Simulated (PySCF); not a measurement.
A PySCF script (with the pyscf-properties extension) for the NMR shieldings of `C(CCB(F)F)[SiH3]`, C$_{3}$H$_{9}$BF$_{2}$Si, on a GFN2-xTB geometry:

```python
import basis_set_exchange as bse
import numpy as np
from pyscf import gto, dft
from pyscf.prop import nmr

atoms = """
F     3.164050    1.707779    0.528605
B     2.253145    0.932330   -0.029590
F     1.930839    1.302114   -1.253075
C     1.650742   -0.335207    0.693254
C     0.260400   -0.749668    0.186672
C    -0.793584    0.307068    0.502262
Si   -2.520754   -0.143613   -0.153587
H     1.612290   -0.170998    1.772857
H     2.342770   -1.170758    0.544251
H    -0.023037   -1.697645    0.648858
H     0.307219   -0.904928   -0.892737
H    -0.833255    0.457167    1.583440
H    -0.475369    1.259271    0.072269
H    -2.953022   -1.405826    0.453601
H    -2.470098   -0.297695   -1.608068
H    -3.459934    0.919555    0.207060
"""
names = dict.fromkeys(["F", "B", "C", "Si", "H"], "pcSseg-1")
basis = {el: gto.basis.parse(bse.get_basis(n, elements=[el], fmt="nwchem")) for el, n in names.items()}
mol = gto.M(atom=atoms, basis=basis, charge=0, verbose=0)
mf = dft.RKS(mol, xc="PBE0")
mf.grids.level = 2
mf.grids.alignment = dft.numint.BLKSIZE   # the property module wants whole blocks of grid points
mf.conv_tol = 1e-9
mf.kernel()

calc = nmr.RKS(mf)   # GIAO
C = mf.mo_coeff
Co = C[:, mf.mo_occ > 0]
resp = mf.gen_response(singlet=True, hermi=2)
def vind(x):   # induced exchange potential for any number of trial vectors
    d = np.einsum("pi,xij,qj->xpq", C, 2 * x.reshape(-1, C.shape[1], Co.shape[1]), Co, optimize=True)
    return np.einsum("xpq,pi,qj->xij", resp(d - d.transpose(0, 2, 1)), C, Co, optimize=True).ravel()
mo1, _ = nmr.rhf.solve_mo1(calc, with_cphf=vind)
sigma = calc.kernel(mo1)
for i, s in enumerate(sigma):   # ppm
    print("%2d %-2s %9.2f" % (i, mol.atom_pure_symbol(i), np.trace(s) / 3))
```

Question: Give the expected output.

Answer: 
```
 0 F     230.09
 1 B      71.10
 2 F     245.46
 3 C     166.29
 4 C     162.66
 5 C     172.24
 6 Si    420.19
 7 H      30.56
 8 H      30.28
 9 H      30.23
10 H      30.13
11 H      31.12
12 H      31.16
13 H      27.94
14 H      27.92
15 H      27.78
```

These numbers come from an equivalent density-fitted implementation of the same equations, which agrees with the script to about 0.01 ppm for H and up to a few tenths of a ppm for heavy atoms, so last digits may differ.

Size and cost of the density-fitted run: 171 basis functions, 24 s wall time on 1 thread of an Arm Neoverse V1, shared host; peak memory 0.77 GiB.
